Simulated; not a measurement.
Reactions of C6H12O (`CCC(=O)C(C)C`).

Gas-phase electronic energies from the program, PBE0-D4/def2-TZVP geometries. CBS: MP2 limit from def2 TZ/QZ plus the TZ coupled-cluster correction, frozen cores. This one scheme is used for every species, atoms too. For atomizations the MP2-based limit and the directly extrapolated one differ by several kJ/mol either way, and by 10 to 25 for some Ge, Se and Sn compounds, so smaller differences from it don't rank the levels. No spin–orbit coupling; open shells (•) take unrestricted orbitals. Spin–orbit coupling would lower the free atoms: a little for C, O. Elements past krypton have def2 core potentials. For Br, W outer-core shells are correlated without core-valence functions, so the limit isn't a true one: a few kJ/mol of doubt a bond, and 10 to 20 or more in all where bonds break to atoms. Scalar relativity is left out up to krypton. One conformer a species, not always the lowest.

```json
{"reaction": "`CCC(=O)C(C)C` → 6 C• + 12 H• + O•", "CCSD/CBS(def2) (eV)": "79.65", "CCSD(T)/CBS(def2) (eV)": "80.73"}
{"reaction": "`CCC(=O)C(C)C` + `C[N](C)[W]([OH])(=[S])=[S]` → `C[O][W](=[S])(=[S])[N](C)C` + `CC(=O)C(C)C`", "CCSD/CBS(def2) (eV)": "0.49", "CCSD(T)/CBS(def2) (eV)": "0.48"}
{"reaction": "`CCC(=O)C(C)C` + H₂S → `CCC(=O)S` + propane", "CCSD/CBS(def2) (eV)": "-0.06", "CCSD(T)/CBS(def2) (eV)": "-0.08"}
{"reaction": "`CCC(=O)C(C)C` + `CPC` → `CP(C)C` + `CC(=O)C(C)C`", "CCSD/CBS(def2) (eV)": "-0.23", "CCSD(T)/CBS(def2) (eV)": "-0.24"}
{"reaction": "`CCC(=O)C(C)C` + H₂ → `CCC=O` + propane", "CCSD/CBS(def2) (eV)": "-0.31", "CCSD(T)/CBS(def2) (eV)": "-0.24"}
{"reaction": "`CCC(=O)C(C)C` + H₂ → `CC(C)C=O` + ethane", "CCSD/CBS(def2) (eV)": "-0.38", "CCSD(T)/CBS(def2) (eV)": "-0.32"}
{"reaction": "`CCC(=O)C(C)C` + H₂ → `CC(=O)C(C)C` + CH₄", "CCSD/CBS(def2) (eV)": "-0.70", "CCSD(T)/CBS(def2) (eV)": "-0.66"}
{"reaction": "`CCC(=O)C(C)C` → `CCC(=O)CC` + `[CH2]` (triplet)", "CCSD/CBS(def2) (eV)": "4.40", "CCSD(T)/CBS(def2) (eV)": "4.53"}
{"reaction": "`CCC(=O)C(C)C` + `NCBF` → `CC(N)BF` + `CCC(=O)CC`", "CCSD/CBS(def2) (eV)": "-0.03", "CCSD(T)/CBS(def2) (eV)": "-0.02"}
{"reaction": "`CCC(=O)C(C)C` + `[CH3][Al]([Cl])[Br]` → `C[CH2][Al]([Cl])[Br]` + `CCC(=O)CC`", "CCSD/CBS(def2) (eV)": "0.16", "CCSD(T)/CBS(def2) (eV)": "0.17"}
```

Largest T1 diagnostic: 0.021, for `C[N](C)[W]([OH])(=[S])=[S]`.

Wall times of runs on species here (2 to 19 atoms): PBE0-D4/def2-TZVP relaxation (20 runs), 0.15 to 98 s each on 2 to 4 threads, plus one NVIDIA H100 GPU for 5 of the runs; PBE0-D4/def2-TZVP vibrational analysis (15 runs), 0.15 s to 5.9 min each on 2 to 4 threads, plus one NVIDIA H100 GPU for 2 of the runs. They ran on various AMD EPYC, Arm Neoverse and Intel Xeon processors (where recorded). Some hosts and some GPUs were shared, and the program was a development build.
